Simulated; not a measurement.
Exchange energies: the exact (Fock) value of the Kohn-Sham orbitals and density-functional approximations, as 100 (|E| - |E exact|)/|E exact|, negative where the magnitude is too small. Species: Ac3+ [Rn]; Tl3+ [Xe] 4f14 5d10; Ba+ [Xe] 6s1; Lu2+ [Xe] 4f14 6s1; Hg [Hg]. All-electron calculation, non-relativistic Kohn-Sham, r2SCAN, spin-polarised, spherical densities, point nucleus; meta-GGA in the generalised Kohn-Sham scheme. Program: a radial shooting solver on a logarithmic mesh with Libxc functionals. Every spin shell is full or empty, so the densities are truly spherical. Functionals are evaluated on that one density, not self-consistently.

functional	Ac3+	Tl3+	Ba+	Lu2+	Hg
exact (hartree)	-407.967	-351.588	-188.988	-282.216	-345.132
LDA	-3.69	-3.81	-4.67	-3.83	-3.79
B88	+0.01	+0.04	+0.01	+0.28	+0.08
PBE	-0.39	-0.37	-0.44	-0.14	-0.33
PW91	-0.01	+0.02	-0.02	+0.26	+0.06
OPTX	+1.95	+1.89	+1.32	+1.96	+1.91
WC	-0.65	-0.65	-0.84	-0.45	-0.61
AM05	-3.51	-3.61	-4.37	-3.61	-3.59
SOGGA	-1.79	-1.82	-2.21	-1.70	-1.79
B86b	-0.06	-0.03	-0.03	+0.22	+0.02
EV93	-0.60	-0.53	-0.39	-0.26	-0.50
APBE	+0.17	+0.21	+0.27	+0.49	+0.26
TPSS	-0.50	-0.45	-0.34	-0.19	-0.41
r2SCAN	-0.24	-0.19	-0.14	0.00	-0.16
TASK	-1.78	-1.81	-2.22	-1.80	-1.81

Cost: 5 timed runs behind this took 0.35 to 0.44 s of wall time each (median 0.4 s), on one thread (processor not recorded).
